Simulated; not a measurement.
Reactions of BrFGe (`[F][Ge][Br]`).

Gas-phase electronic energies from the program, PBE0-D4/def2-TZVP geometries. CCSD(T)/CBS is the MP2 limit (def2-TZVPP, def2-QZVPP) plus CCSD(T) − MP2 in def2-TZVPP, frozen cores. This one scheme is used for every species. DFT in def2-TZVPP. For Br, Ge, Mg outer-core shells are correlated without core-valence functions, which leaves a few kJ/mol of doubt a bond. Scalar relativity is left out up to krypton. One conformer a species, not always the lowest.

| reaction | CCSD(T)/CBS(def2) (kJ/mol) |
| --- | --- |
| `[F][Ge][Br]` + H₂S → `[F][Ge][SH]` + HBr | 34 |
| `[F][Ge][Br]` + H–F → `[F][Ge][F]` + HBr | 10 |
| `[F][Ge][Br]` + `C[S][Mg][Cl]` → `C[S][Ge][F]` + `[Cl][Mg][Br]` | ? |
| `[F][Ge][Br]` + HBr → `[Br][Ge][Br]` + H–F | -21 |
| `[F][Ge][Br]` + H₂ → `[GeH][Br]` + H–F | 107 |
| `[F][Ge][Br]` + H₂ → `[F][GeH]` + HBr | ? |
| `[F][Ge][Br]` + HCl → `[F][Ge][Cl]` + HBr | 7 |
| `[F][Ge][Br]` + `CC(C)(C)O` → `CC(C)(C)[O][Ge][F]` + HBr | ? |
| `[F][Ge][Br]` + `FC(F)(F)S` → `[F][Ge][SH]` + `FC(F)(F)Br` | 49 |
| `[F][Ge][Br]` + HCl → `[Cl][Ge][Br]` + H–F | -11 |

**Question.** Fill in the missing values. (Best estimate.)

**Answer.** Computed: `[F][Ge][Br]` + `C[S][Mg][Cl]` → `C[S][Ge][F]` + `[Cl][Mg][Br]`: -61.2 kJ/mol; `[F][Ge][Br]` + H₂ → `[F][GeH]` + HBr: +140.8 kJ/mol; `[F][Ge][Br]` + `CC(C)(C)O` → `CC(C)(C)[O][Ge][F]` + HBr: +27.8 kJ/mol.

Largest T1 diagnostic: 0.015, for `[F][Ge][F]`.

Wall-clock times of runs on species here: PBE0-D4/def2-TZVP vibrational analysis (19 runs), 0.15 s to 2.8 min each. They ran on 2 to 4 threads of various AMD EPYC, Arm Neoverse and Intel Xeon processors (where recorded), plus one NVIDIA H100 GPU for one of the runs. Some shared hosts and GPUs; development build.
